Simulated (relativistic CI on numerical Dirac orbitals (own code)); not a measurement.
# Electric-dipole transitions in Th³⁵⁺

Calculated at this level of theory: Dirac-Coulomb-Breit CI, KLI orbitals optimised for each configuration, QED by a radiative potential, unscaled Slater integrals (own radial code, finite nucleus).

Configurations in the expansion (outside the closed core [Ar] 3d10): 4s²4p⁶4d¹⁰4f⁹, 4s²4p⁶4d⁹4f¹⁰, 4s²4p⁶4d¹⁰4f⁷5s², 4s²4p⁵4d¹⁰4f¹⁰, 4s4p⁶4d¹⁰4f¹⁰, 4p⁶4d¹⁰4f¹¹, 4p⁶4d¹⁰4f¹⁰5s. Levels of other configurations are missing.

```csv
λ vac (Å),Lower,Upper,A (s⁻¹),gf,Branching (%)
40.967,4s²4p⁶4d¹⁰4f⁹ ⁴K°17/2 [12],4s²4p⁶4d⁹4f¹⁰ ⁶K19/2 [200],6.96e+09,3.50e-02,68.4
41.071,4s²4p⁶4d¹⁰4f⁹ ⁴L°19/2 [16],4s²4p⁶4d⁹4f¹⁰ ⁶K19/2 [200],1.34e+08,6.79e-04,1.3
41.513,4s²4p⁶4d¹⁰4f⁹ ⁴M°21/2 [15],4s²4p⁶4d⁹4f¹⁰ ⁶L21/2 [199],1.35e+09,7.66e-03,26.7
41.562,4s²4p⁶4d¹⁰4f⁹ ⁴L°19/2 [16],4s²4p⁶4d⁹4f¹⁰ ⁶L21/2 [199],3.17e+09,1.81e-02,62.8
42.181,4s²4p⁶4d¹⁰4f⁹ ²L°17/2 [33],4s²4p⁶4d⁹4f¹⁰ ⁶K19/2 [200],5.61e+08,2.99e-03,5.5
42.378,4s²4p⁶4d¹⁰4f⁹ ⁴K°17/2 [38],4s²4p⁶4d⁹4f¹⁰ ⁶K19/2 [200],1.89e+07,1.02e-04,0.2
42.397,4s²4p⁶4d¹⁰4f⁹ ⁴M°19/2 [39],4s²4p⁶4d⁹4f¹⁰ ⁶K19/2 [200],4.02e+07,2.17e-04,0.4
42.818,4s²4p⁶4d¹⁰4f⁹ ²M°19/2 [51],4s²4p⁶4d⁹4f¹⁰ ⁶K19/2 [200],8.37e+06,4.60e-05,0.1
42.921,4s²4p⁶4d¹⁰4f⁹ ⁴M°19/2 [39],4s²4p⁶4d⁹4f¹⁰ ⁶L21/2 [199],5.03e+08,3.06e-03,10.0
43.176,4s²4p⁶4d¹⁰4f⁹ ²L°17/2 [64],4s²4p⁶4d⁹4f¹⁰ ⁶K19/2 [200],7.00e+08,3.91e-03,6.9
43.312,4s²4p⁶4d¹⁰4f⁹ ²O°21/2 [50],4s²4p⁶4d⁹4f¹⁰ ⁶L21/2 [199],1.69e+07,1.05e-04,0.3
43.352,4s²4p⁶4d¹⁰4f⁹ ²M°19/2 [51],4s²4p⁶4d⁹4f¹⁰ ⁶L21/2 [199],6.63e+06,4.11e-05,0.1
43.691,4s²4p⁶4d¹⁰4f⁹ ⁴K°17/2 [80],4s²4p⁶4d⁹4f¹⁰ ⁶K19/2 [200],1.22e+09,6.98e-03,12.0
43.783,4s²4p⁶4d¹⁰4f⁹ ²O°23/2 [67],4s²4p⁶4d⁹4f¹⁰ ⁶L21/2 [199],5.78e+05,3.66e-06,0.0
43.937,4s²4p⁶4d¹⁰4f⁹ ²N°19/2 [87],4s²4p⁶4d⁹4f¹⁰ ⁶K19/2 [200],5.42e+06,3.14e-05,0.1
44.074,4s²4p⁶4d¹⁰4f⁹ ²L°17/2 [91],4s²4p⁶4d⁹4f¹⁰ ⁶K19/2 [200],6.78e+05,3.95e-06,0.0
44.466,4s²4p⁶4d¹⁰4f⁹ ²L°17/2 [101],4s²4p⁶4d⁹4f¹⁰ ⁶K19/2 [200],4.21e+07,2.50e-04,0.4
44.500,4s²4p⁶4d¹⁰4f⁹ ²N°19/2 [87],4s²4p⁶4d⁹4f¹⁰ ⁶L21/2 [199],6.34e+04,4.14e-07,0.0
45.153,4s²4p⁶4d¹⁰4f⁹ ²M°17/2 [123],4s²4p⁶4d⁹4f¹⁰ ⁶K19/2 [200],7.00e+04,4.28e-07,0.0
45.333,4s²4p⁶4d¹⁰4f⁹ ²O°21/2 [111],4s²4p⁶4d⁹4f¹⁰ ⁶L21/2 [199],2.06e+05,1.40e-06,0.0
45.472,4s²4p⁶4d¹⁰4f⁹ ²M°19/2 [132],4s²4p⁶4d⁹4f¹⁰ ⁶K19/2 [200],1.86e+05,1.15e-06,0.0
46.075,4s²4p⁶4d¹⁰4f⁹ ²M°19/2 [132],4s²4p⁶4d⁹4f¹⁰ ⁶L21/2 [199],3.82e+04,2.67e-07,0.0
47.282,4s²4p⁶4d¹⁰4f⁹ ²L°17/2 [170],4s²4p⁶4d⁹4f¹⁰ ⁶K19/2 [200],2.50e+06,1.68e-05,0.0
```

Terms are leading LS components. Brackets give the number of a level in order of energy, since labels repeat. The list gives strong lines, with weight on those to low levels, without lines whose two gauges differ by over a factor of 2.5, among the lowest 200 of 2570 levels, so that lines to higher ones, which can be the strongest, are missing. Levels whose partners in the same complex of configurations lie outside the list can be far off, and so can their lines. Rates are taken at the computed energies, electric ones in the length gauge.

At this charge energies of transitions that change n are usually good to better than 1 %, and those within a shell (Δn = 0) to a few per cent. Terms inside the open d or f shell come out 10 to 20 % too wide with unscaled integrals.

LS names give the leading component of a level, which can be under half, so a name can repeat, a term be missing and a line seem to break the LS rules.

Time and hardware: the run behind this took 1.6 s on one thread (processor not recorded).
